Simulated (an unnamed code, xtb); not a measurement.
**Ranking isomers of CH7BrSi2**

3 gas-phase structures of CH7BrSi2, found in a search over its isomers (lower ones may exist). Each was relaxed with GFN2-xTB; where two conformers were screened, the lower at r2SCAN-D4/def2-SVP is listed:

A. `C[Si@H]([SiH3])Br`, a singlet
B. `C[SiH2][SiH2]Br`, a singlet
C. `[SiH3]C[SiH2]Br`, a singlet

Task: Estimate their order in r2SCAN-D4/def2-SVP energy at these geometries, lowest first.

Result: Calculated order at r2SCAN-D4/def2-SVP: A (0.0), C (2.1), B (11.4) kJ/mol. Less than 1 kcal/mol parts A and C, so the order within that pair means little.

Energies above the lowest of each column, in kJ/mol; the last columns are at PBE0-D3(BJ)/pcseg-1 geometries:

| structure | GFN2-xTB | HF/STO-3G | r2SCAN-D4/def2-SVP | PBE0-D3(BJ)/pcseg-1 | CCSD(T)/def2-SVP + ΔMP2/def2-TZVPP |
| --- | --- | --- | --- | --- | --- |
| A | 32.2 | 0.0 | 0.0 | 0.0 | 3.2 |
| C | 0.0 | 18.9 | 2.1 | 15.6 | 0.0 |
| B | 25.5 | 5.0 | 11.4 | 10.1 | 12.5 |

CCSD(T)/def2-SVP + ΔMP2/def2-TZVPP has A and C within 1 kcal/mol of each other at the bottom, and every level picks one of them. CCSD(T)/def2-SVP + ΔMP2/def2-TZVPP orders those it was run on as C (0.0), A (3.2), B (12.5) kJ/mol. Less than 1 kcal/mol parts C and A, so the order within that pair means little. Flexible structures stand in one conformer each, not always the lowest. ΔMP2 is the change of the MP2 energy from the smaller to the larger basis.

Programs: unnamed code, xtb 6.7.1.

Wall time of the runs with 11 atoms in the input: unnamed code (18 runs), 0.24 s to 2.9 min each. They ran on 2 threads of Arm Neoverse V1. The times give a sense of scale. The hosts were shared, so the times are rough. The unnamed code was a development build.
